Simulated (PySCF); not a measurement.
How methods differ on the ionisation energy of Db¹⁰⁴⁺

Db¹⁰⁴⁺ 1s1 (2S) → Db¹⁰⁵⁺ (bare nucleus), as a difference of total energies. All numbers are calculated (PySCF 2.14, scalar relativity by spin-free X2C-1e, in an even-tempered Gaussian basis (15 s from 440 bohr⁻², ratio 2.2; 7 p from 660 bohr⁻², ratio 2.4; 4 d from 2000 bohr⁻², ratio 2.4; 3 f from 3000 bohr⁻², ratio 2.4; 3 g from 4400 bohr⁻², ratio 2.4)). The calculations carry no spin-orbit coupling.

```json
{"method": "UHF", "ionisation energy (eV)": "181876.1", "difference from reference (eV)": "+431.1"}
{"method": "LDA", "ionisation energy (eV)": "181729.5", "difference from reference (eV)": "+284.5"}
{"method": "PBE", "ionisation energy (eV)": "181946.6", "difference from reference (eV)": "+501.6"}
{"method": "PBE0", "ionisation energy (eV)": "181929.0", "difference from reference (eV)": "+484.0"}
{"method": "r2SCAN", "ionisation energy (eV)": "181927.0", "difference from reference (eV)": "+482.0"}
{"method": "M06-2X", "ionisation energy (eV)": "181959.0", "difference from reference (eV)": "+514.0"}
```

Reference: 181445 ± 10 eV (theoretical estimate listed by NIST; NIST Atomic Spectra Database, ionization energies).

For one electron Hartree-Fock is exact for this Hamiltonian up to the basis; QED and nuclear recoil make up the gap, and the density functionals add self-interaction.
